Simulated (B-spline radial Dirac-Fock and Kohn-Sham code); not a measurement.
**X-ray scattering factor of Fm⁶⁸⁺**

System: Fm⁶⁸⁺, [Ar] 3d10 4s2 4p2.

Model: Dirac-Fock orbitals of the configuration average with a finite nucleus. Program: a radial finite-basis atomic code. f₀ is the Fourier transform of the spherical electron density, S the Waller-Hartree incoherent function, and s = sin θ/λ. The electron scattering factor follows from the Mott-Bethe formula f_e = 0.023934 Å⁻¹·(Z − f₀)/s².

```
s (Å⁻¹)      f₀       S  f_e (Å)
      0  32.000   0.000        –
   0.05  31.988   0.013  651.120
    0.1  31.952   0.052  162.867
   0.15  31.892   0.116   72.449
    0.2  31.808   0.205   40.803
   0.25  31.701   0.318   26.155
    0.3  31.571   0.455   18.198
   0.35  31.419   0.613   13.399
    0.4  31.245   0.793   10.285
   0.45  31.050   0.992    8.149
    0.5  30.835   1.210    6.622
    0.6  30.347   1.693    4.631
    0.7  29.791   2.230    3.429
    0.8  29.172   2.809    2.649
    0.9  28.502   3.415    2.113
      1  27.787   4.040    1.728
    1.1  27.039   4.672    1.443
    1.2  26.264   5.305    1.226
    1.4  24.671   6.548    0.920
    1.6  23.067   7.740    0.719
    1.8  21.497   8.869    0.580
      2  19.994   9.936    0.479
    2.5  16.631  12.363    0.319
      3  13.856  14.486    0.229
    3.5  11.591  16.345    0.173
      4   9.759  17.989    0.135
      5   7.208  20.791    0.089
      6   5.799  23.018    0.063
```

f₀ starts at the number of electrons, 32, and has fallen to half at s ≈ 2.61 Å⁻¹. The sum of ⟨r²⟩ over the electrons is 0.6552 bohr². For an ion f_e diverges as s goes to zero, because of the net charge.

Values without a named source are computed, but for edge energies of neutral atoms, which are taken from tables.
